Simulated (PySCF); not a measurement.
dichloro(silyl)silane (Cl2H4Si2), SMILES [SiH3][SiH](Cl)Cl. Heavy atoms are numbered as in [SiH3:1][SiH:2]([Cl:3])[Cl:4]. Hydrogens are named by the atom that carries them.

Coordinates come from a PBE0-D3(BJ)/def2-SVP optimisation.

All values below come from ωB97X/def2-TZVP in PySCF.

ESP charges are fitted to the potential on shells at 1.4 to 2.0 van der Waals radii. Atomic charges (e), one atom of each kind:

| atom | ESP fit | meta-Löwdin | IAO | Mulliken |
|---|---|---|---|---|
| Si1 (SiH3) | 0.18 | 0.24 | 0.34 | 0.07 |
| Si2 (SiH) | 0.08 | 0.65 | 0.74 | 0.40 |
| Cl3 | -0.10 | -0.30 | -0.32 | -0.21 |
| H on Si1 | -0.03 | -0.07 | -0.10 | -0.01 |
| H on Si2 | 0.03 | -0.09 | -0.12 | -0.01 |

Computed Mayer and Wiberg (Löwdin basis) orders of the bonds:
```
bond     Mayer  Wiberg
-------  -----  ------
Si1–Si2   0.93    1.14
Si2–Cl3   1.17    1.82
Si2–Cl4   1.17    1.82
```
